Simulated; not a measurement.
Values are calculated unless marked as measured or tabulated.
All-electron atom: Rn38+ in [Kr] 4d10 4f2 (the NIST ground configuration).

Code: a radial shooting solver on a logarithmic mesh with Libxc functionals. Model: Dirac Kohn-Sham, LDA (Slater exchange, Perdew-Wang correlation), spin-unpolarised, spherical densities, finite nucleus; open shells are shared between the two j in proportion to 2j + 1; Fermi nuclear charge, rms radius 5.6915 fm.

Energy parts (eV):
| part | energy |
|---|---|
| total | -619564.77 |
| kinetic | 737700.32 |
| electron-nucleus | -1503004.44 |
| Hartree | 155208.56 |
| exchange-correlation | -9469.22 |

Orbitals (lengths in bohr, moments of r in powers of bohr; <r^-3> diverges for s and p1/2):
orbital,occ.,eigenvalue (eV),<r^4>,<r^-3>
1s1/2,2,-99826.89,2.793e-07,-
2s1/2,2,-19430.64,0.00003918,-
2p1/2,2,-18767.67,0.00002278,-
2p3/2,4,-16020.75,0.00003895,27680
3s1/2,2,-5920.657,0.001371,-
3p1/2,2,-5619.815,0.001173,-
3p3/2,4,-4991.680,0.001718,6758
3d3/2,4,-4501.236,0.001102,1190
3d5/2,6,-4369.578,0.001232,950.8
4s1/2,2,-2441.777,0.02332,-
4p1/2,2,-2308.626,0.02322,-
4p3/2,4,-2123.470,0.03147,2040
4d3/2,4,-1909.296,0.03024,348.7
4d5/2,6,-1871.837,0.03278,274.7
4f5/2,0.857143,-1608.564,0.02575,71.49
4f7/2,1.14286,-1597.853,0.02663,67.97
5s1/2,0,-1308.276,0.2256,-
5p1/2,0,-1246.903,0.2384,-
5p3/2,0,-1175.108,0.3003,810.4

The highest occupied level is 4f7/2 at -1597.9 eV. For comparison, the ionisation energy in NIST's Atomic Spectra Database is 1660 eV (theoretical). In exact Kohn-Sham theory the highest level is minus the ionisation energy, but local and semilocal functionals leave it too shallow, through self-interaction and a potential that decays too fast; potentials with the right tail come closer.

Run on one thread of a shared host, so times are rough (AMD EPYC 7R43 64-Core Processor): 0.1 s of CPU time, 0.1 s wall, 14 iterations on 2189 mesh points.

Beside tabulated values, note that spin-unpolarised runs miss the spin-polarisation part of the exchange energy of open shells.
